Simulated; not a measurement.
Results of a calculation; reference values are marked as such.
Rg, 111 electrons, occupied as [Rn] 5f14 6d10 7s1 (a chosen configuration; the ground configuration is not known). Level of theory: Dirac Kohn-Sham, PBE, spin-unpolarised, spherical densities, point nucleus (a radial shooting solver on a logarithmic mesh with Libxc functionals).

Unscreened Slater integrals over Kohn-Sham orbitals (hartree). Large and small components are both included.

F0(6d5/2,6d5/2): 0.46857
F2(6d5/2,6d5/2): 0.24143
F4(6d5/2,6d5/2): 0.15900
F0(6d5/2,6d3/2): 0.49040
F2(6d5/2,6d3/2): 0.25291
G2(6d5/2,6d3/2): 0.25132
G4(6d5/2,6d3/2): 0.16621
F0(6d5/2,7s1/2): 0.39345
G2(6d5/2,7s1/2): 0.15125
F0(6d5/2,6p3/2): 0.55238
F2(6d5/2,6p3/2): 0.26349
G1(6d5/2,6p3/2): 0.29755
G3(6d5/2,6p3/2): 0.18572
F0(6d3/2,6d3/2): 0.51554
F2(6d3/2,6d3/2): 0.26886
F0(6d3/2,7s1/2): 0.40486
G2(6d3/2,7s1/2): 0.13499
F0(6d3/2,6p3/2): 0.58932
F2(6d3/2,6p3/2): 0.29497
G1(6d3/2,6p3/2): 0.35231
G3(6d3/2,6p3/2): 0.21975
F0(7s1/2,7s1/2): 0.35333
F0(7s1/2,6p3/2): 0.43248
G1(7s1/2,6p3/2): 0.061467
F0(6p3/2,6p3/2): 0.71014
F2(6p3/2,6p3/2): 0.38832

The run behind this took 0.26 s (wall time) on one thread (processor not recorded).
